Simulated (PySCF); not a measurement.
C2H9BS (SMILES CBC.S), singlet, geometry from GFN2-xTB; M062X/6-31G* run with PySCF.

The PySCF input:
```python
from pyscf import gto, scf, dft, solvent

mol = gto.Mole()
mol.atom = '''
    B     0.74876336    0.37080981   -0.20518023
    H     1.70884926   -0.24377183   -0.52030380
    C     0.80843910    1.11867143    1.21087965
    H     1.53244600    1.93048857    1.16183246
    H     1.12942402    0.46681741    2.02271045
    H    -0.14164119    1.56529380    1.50544390
    C    -0.03163579    1.13545533   -1.38140737
    H     0.56128551    1.99329240   -1.69488023
    H    -1.00331780    1.52807147   -1.07806736
    H    -0.18624471    0.52787035   -2.27448840
    S    -0.58996990   -1.31731841    0.22296149
    H    -1.65781279   -0.54197650    0.41382356
    H    -0.90810663   -1.52780070   -1.05438700
'''
mol.basis = '6-31g*'
mol.verbose = 4
mol.build()

mf = dft.RKS(mol)
mf.xc = 'm062x'
mf.kernel()
mf.analyze()
```

What the program printed (banner, timings and long lists left out):

```
PySCF version 2.14.0

[INPUT] verbose = 4
[INPUT] num. atoms = 13
[INPUT] num. electrons = 42
[INPUT] charge = 0
[INPUT] spin (= nelec alpha-beta = 2S) = 0
[INPUT] symmetry False subgroup None
[INPUT] Mole.unit = angstrom
[INPUT] Symbol           X                Y                Z      unit          X                Y                Z       unit  Magmom
[...]
nuclear repulsion = 159.254520805306
number of shells = 44
number of NR pGTOs = 168
number of NR cGTOs = 78
basis = 6-31g*
ecp = {}

******** <class 'pyscf.dft.rks.RKS'> ********
method = RKS
initial guess = minao
damping factor = 0
level_shift factor = 0
DIIS = <class 'pyscf.scf.diis.CDIIS'>
diis_start_cycle = 1
diis_space = 8
diis_damp = 0
SCF conv_tol = 1e-09
SCF conv_tol_grad = None
SCF max_cycles = 50
direct_scf = True
direct_scf_tol = 1e-13
XC library pyscf.dft.libxc version 7.1.2
    S. Lehtola, C. Steigemann, M. J. T. Oliveira, and M. A. L. Marques,  SoftwareX 7, 1–5 (2018)
XC functionals = m062x
    Y. Zhao and D. G. Truhlar,  Theor. Chem. Acc. 120, 215 (2008)
    Y. Zhao and D. G. Truhlar,  Theor. Chem. Acc. 120, 215 (2008)
radial grids:
    Treutler-Ahlrichs [JCP 102, 346 (1995); DOI:10.1063/1.469408] (M4) radial grids

becke partition: Becke, JCP 88, 2547 (1988); DOI:10.1063/1.454033
pruning grids: <function nwchem_prune>
grids dens level: 3
symmetrized grids: False
atomic radii adjust function: <function treutler_atomic_radii_adjust>
small_rho_cutoff = 0
Set gradient conv threshold to 3.16228e-05
Initial guess from minao.
tot grids = 149440
init E= -504.72284132641
[...]
cycle= 1 E= -504.486282869105  delta_E= 0.237  |g|= 0.42  |ddm|= 2.82
[...]
cycle= 2 E= -504.51173614882  delta_E= -0.0255  |g|= 0.339  |ddm|= 0.832
[...]
cycle= 3 E= -504.543744122519  delta_E= -0.032  |g|= 0.0293  |ddm|= 0.355
[...]
cycle= 4 E= -504.543995432252  delta_E= -0.000251  |g|= 0.00949  |ddm|= 0.052
[...]
cycle= 5 E= -504.544026346587  delta_E= -3.09e-05  |g|= 0.0014  |ddm|= 0.0163
[...]
cycle= 6 E= -504.544027032071  delta_E= -6.85e-07  |g|= 0.000494  |ddm|= 0.00316
[...]
cycle= 7 E= -504.544027110704  delta_E= -7.86e-08  |g|= 7.8e-05  |ddm|= 0.000811
[...]
cycle= 8 E= -504.544027113155  delta_E= -2.45e-09  |g|= 2.49e-05  |ddm|= 0.000193
[...]
cycle= 9 E= -504.544027113359  delta_E= -2.04e-10  |g|= 7.45e-06  |ddm|= 4.33e-05
[...]
Extra cycle  E= -504.544027113371  delta_E= -1.17e-11  |g|= 6.03e-06  |ddm|= 1.55e-05
converged SCF energy = -504.544027113371
**** SCF Summaries ****
Total Energy =                        -504.544027113370817
Nuclear Repulsion Energy =             159.254520805305901
One-electron Energy =                -1007.230466713921714
Two-electron Energy =                  343.431918795244997
Two-electron Coulomb Energy =          387.365067631279544
DFT Exchange-Correlation Energy =      -43.933148836034562
HOMO-LUMO gap [eV] =                    10.162976756771299
**** MO energy ****
[...]
 ** Mulliken pop on meta-lowdin orthogonal AOs  **
 ** Mulliken pop  **
 ** Mulliken atomic charges  **
charge of    0B =     -0.08318
charge of    1H =     -0.01958
charge of    2C =     -0.40392
charge of    3H =      0.10963
charge of    4H =      0.09088
charge of    5H =      0.07994
charge of    6C =     -0.40284
charge of    7H =      0.11082
charge of    8H =      0.07914
charge of    9H =      0.08152
charge of   10S =      0.14067
charge of   11H =      0.10706
charge of   12H =      0.10986
Dipole moment(X, Y, Z, Debye): -2.43926, -1.41611, -0.31501
```
